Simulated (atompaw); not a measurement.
# What one change does to a pseudopotential (thorium (Th), PAW (atompaw))

- Element: Th
- Generator: atompaw 4.2.0.5
- Type: PAW
- Functional: PBE
- Relativity: scalar-relativistic
- Frozen core: [Xe] 4f14 5d10
- Valence charge: 12
- Reference configuration: 5f0 6s2 6p6 6d2 7s2 7p0
- Partial waves: 6s (bound): rc 2.10 bohr; 7s (bound): rc 3.00 bohr; 6p (bound): rc 2.25 bohr; 7p (bound, empty): rc 3.00 bohr; 6d (bound): rc 3.00 bohr; 6d channel at 1.45 Ry: rc 3.00 bohr; 5f (bound, empty): rc 3.00 bohr; 5f channel at 0.55 Ry: rc 3.00 bohr
- Local potential: bessel scheme, radius 2.40 bohr
- Core correction: smooth core density matched at 2.80 bohr
- Augmentation charge: sinc compensation charge, radius 2.75 bohr; PAW radius 3.00 bohr; waves and projectors: modrrkj vanderbiltortho

All-electron outer shells of the reference configuration (PBE, scalar-relativistic, ld1.x):

```
shell  level (eV)  outermost node (bohr)  outermost maximum (bohr)
   5p     -190.57                   0.42                      0.73
   5d      -90.90                   0.44                      0.83
   6s      -45.89                   0.81                      1.42
   6p      -23.33                   0.93                      1.67
   7s       -4.41                   1.82                      3.53
   5f       -3.80                   0.46                      1.15
   6d       -3.08                   1.13                      2.43
   7p       -1.25                   2.27                      4.89
```

Change: local potential bessel scheme, radius 1.94 bohr.

Cutoffs: the cutoffs (Ry, on a coarse ladder) from which the occupation-weighted sum of valence levels, in a spherical-Bessel basis at the reference potential, stays within 10 and 1 mRy of its value at 400 Ry; they do not see the model core or the augmentation charge, which bear on the density cutoff.

What does the change do?

The potential gets neither clearly harder nor softer (12 Ry and 18 Ry → 12 Ry and 18 Ry); the range in which the s phases agree narrows (upper end 3.8 → 2.4); the range in which the p phases agree narrows (upper end at the end of the scan → 1.2); neither file shows a bound ghost.

| quantity | base | changed |
| --- | --- | --- |
| cutoff, loose | 12 Ry | 12 Ry |
| cutoff, tight | 18 Ry | 18 Ry |
| bound ghosts | none | none |
| s: phases at 3.02 bohr within 0.05 rad from the reference energy up to (Ry; the scan ends near 5) | 3.8 | 2.4 |
| p: phases at 3.02 bohr within 0.05 rad from the reference energy up to (Ry; the scan ends near 5) | to the end of the scan | 1.2 |
| d: phases at 3.02 bohr within 0.05 rad from the reference energy up to (Ry; the scan ends near 5) | -0.2 | -0.2 |
| f: phases at 3.02 bohr within 0.05 rad from the reference energy up to (Ry; the scan ends near 5) | -0.3 | -0.3 |
| lowest overlap eigenvalue by channel | s 0.56, p 0.75, d 0.97, f 1.00 | s 0.54, p 0.80, d 0.92, f 1.00 |

 The cutoffs see the waves, projectors and local potential, not the compensation charge or the core.

Cost: of two timed runs behind this, the shorter needed 9.9 s of wall time and the longer 10 s, on one thread (processor not recorded).
